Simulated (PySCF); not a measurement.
Isomers of [C8H20P]+, one conformer each; single-point electronic energies without zero-point terms and without any empirical dispersion term.

All values: PBE0/pcSseg-1 (PySCF, non-relativistic), each on one gas-phase PBE0-D3(BJ)/def2-SVP geometry that isn't relaxed in the solvent. The solvent is an IEF-PCM continuum (Bondi radii, 1.10 Å for H, scaled by 1.2). The model holds no explicit solvent molecules, cavitation or dispersion.

```
              isomer  relative energy, gas (kcal/mol)
`CC[P+](C)(CC)C(C)C`                              0.0
`C([P@H+](C)CCCC)CC`                             12.4
```

How do the relative energies look in chloroform (ε = 4.711)?

```json
{"isomer": "`CC[P+](C)(CC)C(C)C`", "relative energy, solvent (kcal/mol)": "0.0", "E(solvent) − E(gas) (kcal/mol)": "-39.4"}
{"isomer": "`C([P@H+](C)CCCC)CC`", "relative energy, solvent (kcal/mol)": "10.9", "E(solvent) − E(gas) (kcal/mol)": "-40.9"}
```

The order is unchanged. Conformers: `[CH3:1][CH2:2][P+:3]([CH3:4])([CH2:5][CH3:6])[CH:7]([CH3:8])[CH3:9]` (charge +1) with C1–C2–P3–C4 65°, C2–P3–C5–C6 -62°, C2–P3–C7–C8 -60°; `[CH3:1][CH2:2][CH2:3][CH2:4][P@@H+:5]([CH3:6])[CH2:7][CH2:8][CH3:9]` (charge +1) with C1–C2–C3–C4 -175°, C2–C3–C4–P5 -59°, C3–C4–P5–C6 -174°, C4–P5–C7–C8 -173°, P5–C7–C8–C9 -60°. `C([P@H+](C)CCCC)CC` gains most from the continuum. The gains span 1.5 kcal/mol, the gas-phase energies 12.4 kcal/mol.

Timing: 4 timed runs behind this (PBE0/pcSseg-1 NMR shielding; inputs of 29 atoms) needed 55 to 75 s of wall time each, on one thread of AMD EPYC 7R13 or AMD EPYC 7R43. The hosts were shared with other jobs.
